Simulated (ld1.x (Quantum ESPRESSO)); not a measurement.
neptunium (Np): excitation energies, all-electron against TM semilocal

ld1.x (Quantum ESPRESSO) 7.5 input, shortened:

```
&input
   title='Np', zed=93., rel=1, dft='PBESOL', iswitch=3,
   config='[Rn] 5f4 6d1 7s2 7p0'
 /
 &inputp
   pseudotype=1, tm=.true., lloc=2,
   nlcc=.false.
 /
4
7S  1  0   2.00   0.00  2.85  2.85  0.0
6P  2  1   6.00   0.00  1.95  1.95  0.0
5F  4  3   4.00   0.00  1.45  1.45  0.0
6D  3  2   1.00   0.00  4.20  4.20  0.0
 &test
   configts(1)='5f4 6p6 6d1 7s2 7p0'
 /
```

Energies are relative to the spin-unpolarised reference configuration 5f4 6p6 6d1 7s2 7p0; without spin polarisation the order of configurations can differ from experiment. Not all tests gave a result: 1 of 7 tests not solved or not reliable. Left out of the table: 5f4 6p6 6d0 7s2 7p1 (pseudo-atom not self-consistent, printed error -841 eV).

Give the all-electron excitation energy and the error of the potential for: 5f4 6p6 6d1 7s1 7p0; 5f4 6p6 6d1 7s0 7p0; 5f4 6p6 6d0 7s0 7p0; 5f3 6p6 6d1 7s2 7p0; 5f4 6p6 6d0 7s2 7p0; 5f3 6p6 6d2 7s2 7p0.

```csv
valence configuration,charge,ΔE all-electron (eV),error AE − PS (meV)
5f4 6p6 6d1 7s1 7p0,+1,6.855,-5.4
5f4 6p6 6d1 7s0 7p0,+2,19.092,-27
5f4 6p6 6d0 7s0 7p0,+3,37.408,+13
5f3 6p6 6d1 7s2 7p0,+1,9.626,+33
5f4 6p6 6d0 7s2 7p0,+1,5.414,+17
5f3 6p6 6d2 7s2 7p0,0,3.239,-37
```

Levels in the configuration 5f4 6p6 6d1 7s0 7p0:

| level | all-electron (eV) | pseudo (eV) |
| --- | --- | --- |
| 5f | -17.528 | -17.414 |
| 6p | -37.285 | -37.241 |
| 6d | -14.290 | -14.281 |

ld1.x printed “convergence not achieved” for 4 of the counted tests; their residual had stalled under 1e-8, short of the target of 1e-14.

Run time: the run behind this took 6.4 s of wall time on one thread (processor not recorded).
